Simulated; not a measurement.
Results of a calculation; reference values are marked as such.
He+, 1 electrons, occupied as 1s1.

Level of theory: scalar-relativistic Kohn-Sham, r2SCAN, spin-polarised, spherical densities, finite nucleus; open shells are filled with parallel spins first; meta-GGA in the generalised Kohn-Sham scheme; Gaussian nuclear charge, rms radius 1.6755 fm (a radial shooting solver on a logarithmic mesh with Libxc functionals).

Energy parts (hartree):
| part | energy |
|---|---|
| total | -2.00027 |
| kinetic | 2.00049 |
| electron-nucleus | -4.00043 |
| Hartree | 0.62301 |
| exchange-correlation | -0.62335 |

Orbitals (lengths in bohr, moments of r in powers of bohr; <r^-3> diverges for s and p1/2; r(90%) holds 90 % of the orbital's charge):
\begin{tabular}{lrrrrr}
orbital & occ. & eigenvalue (hartree) & <r^4> & <r^-3> & r(90%) \\ \hline
1s up & 1 & -1.58812 & 1.480 & - & 1.34 \\
\end{tabular}

The highest occupied level is 1s up at -43.215 eV. Summed over all electrons, <r^2> = 0.7620 bohr^2, which gives a Langevin (diamagnetic) susceptibility term of -0.603 x 10^-6 cm^3/mol. The spin density at the nucleus is 2.582 e/bohr^3 (1s 2.582). The electron density at the nucleus is 2.582 e/bohr^3 (large components only). For comparison, the ionisation energy in NIST's Atomic Spectra Database is 54.418 eV (theoretical). In exact Kohn-Sham theory the highest level is minus the ionisation energy, but local and semilocal functionals leave it too shallow, through self-interaction and a potential that decays too fast; potentials with the right tail come closer. The density falls to 0.001 e/bohr^3 at r = 1.97 bohr.

The run behind this needed 0.06 s (wall time) on one thread of Arm Neoverse N1. The host was shared, so the time is rough.
